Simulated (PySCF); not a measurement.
**Working out the ionisation energy of Po+**

Po+ [Xe] 4f14 5d10 6s2 6p3 (4S) → Po(2+) [Xe] 4f14 5d10 6s2 6p2 (3P). All numbers are calculated (PySCF 2.14, scalar relativity through the core potential, in aug-cc-pVTZ-PP with ECP60MDF). Frozen: 5s2 5p6 5d10. Energies in hartree (1 hartree = 27.21139 eV):

```csv
part,Po+ (lower),Po(2+) (upper)
UHF,-236.459133,-235.816982
CCSD correlation,-0.061213,-0.047918
(T),-0.001495,-0.000790
```

Question: What does Hartree-Fock give?

Answer: (-235.816982) − (-236.459133) = 0.642151 hartree = 17.474 eV.

Question: What do CCSD and CCSD(T) give?

Answer: The CCSD correlation energies differ by 0.013295 hartree = 0.362 eV and the triples by 0.000705 hartree = 0.019 eV, so CCSD gives 17.836 eV and CCSD(T) 17.855 eV.

Reference: 19.3 ± 1.7 eV (semi-empirical (NIST evaluation); NIST Atomic Spectra Database, ionization energies), between the lowest levels; spin-orbit coupling is absent from the calculation.

What remains against the reference includes basis incompleteness, the frozen core and higher excitations.
